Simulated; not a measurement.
`C=CN([SiH2]Cl)[SiH2]Cl` → `C=CN[SiH2]Cl` + `[SiH]Cl`  (silylene formation by 1,1-elimination)

Calculated with an electronic-structure code (gas phase, PBE0-D4/def2-TZVP geometries, no zero-point term in ΔE). CBS: MP2 limit from def2 TZ/QZ plus the TZ coupled-cluster correction, frozen cores. This one scheme is used for every species. Functionals use def2-TZVPP. HSE06 is defined as in plane-wave codes. One conformer a species, not always the lowest.

(1) Is it downhill or uphill in electronic energy at CCSD(T)/CBS, and by how much? (Estimate.)

(2) What do these levels give: PBE-D4, HSE06-D4, PBE, MP2/def2-SVP, CCSD/def2-TZVPP, MP2/def2-QZVPP? (Best estimate.)

Largest T1 diagnostic among the species: 0.013.

## Answers

(1) The program gave: Uphill: ΔE = +2.64 eV.

(2) The program gave: PBE-D4 2.48, HSE06-D4 2.63, PBE 2.29, MP2/def2-SVP 2.71, CCSD/def2-TZVPP 2.55, MP2/def2-QZVPP 2.86 eV.

Leaving LDA and LC-ωPBE aside and taking each functional with its dispersion term where it has one, the values, not all of them listed here, spread over 0.41 eV, from BLYP-D4 to r2SCAN0-D4. LDA lies +0.45 eV from PBE without D4. At CCSD(T), def2-SVP lies −0.17 eV from the extrapolated value and def2-TZVPP −0.05 eV. From BLYP to BHLYP (50 % exact exchange), in def2-TZVPP and without D4, ΔE moves by +0.45 eV.

Wall-clock times of runs on species here (3 to 14 atoms): PBE0-D4/def2-TZVPP single point (3 runs), 0.91 to 4.3 s each on 2 to 4 threads, plus one NVIDIA H100 GPU for one of the runs; PBE0-D4/def2-TZVP vibrational analysis (3 runs), 11 s to 1.9 min each on 2 to 4 threads, plus one NVIDIA H100 GPU for one of the runs. The processor wasn't recorded. Some GPUs were shared, and the program was a development build.
